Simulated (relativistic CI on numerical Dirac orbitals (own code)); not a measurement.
Computed by Dirac-Coulomb-Breit CI, orbitals from a KLI potential per configuration, a model potential for QED, unscaled Slater integrals (own radial code, finite nucleus).

The strongest absorption lines from the ground level of an ion, among the configurations computed and to levels below about 120000 eV (vacuum wavelength in nm, gf): 0.01033 (0.0078), 0.01045 (0.014), 0.01068 (0.029), 0.01072 (0.012), 0.01120 (0.076), 0.01132 (0.036), 0.01299 (0.36), 0.01356 (0.23).

Q: Which ion is it?
A. Th LXXXVII
B. Rf CIII
C. Th LXXXIX
D. Bi LXXXII

A: C. Th LXXXIX has 2 electrons and the ground level 1s² ¹S0; the strongest line goes to 1s2p ¹P°1. The pattern of lines fixes the number of electrons, and along that sequence the line energies rise steadily with the charge (about as its square where n changes within one kind of shell, about linearly where n is kept but much faster in heavy ions where fine structure, which grows about as Z⁴, sets the gap, and irregularly where shells cross), which fixes Z. Configurations outside the model, such as inner-shell arrays, can give stronger lines. At this charge energies of transitions that change n are usually good to better than 1 %, and those within a shell (Δn = 0) to a few per cent.

LS names give the leading component of a level, which can be under half, so a name can repeat, a term be missing and a line seem to break the LS rules.

A run of the calculation behind this took 2.2 s of wall time on one thread (processor not recorded).
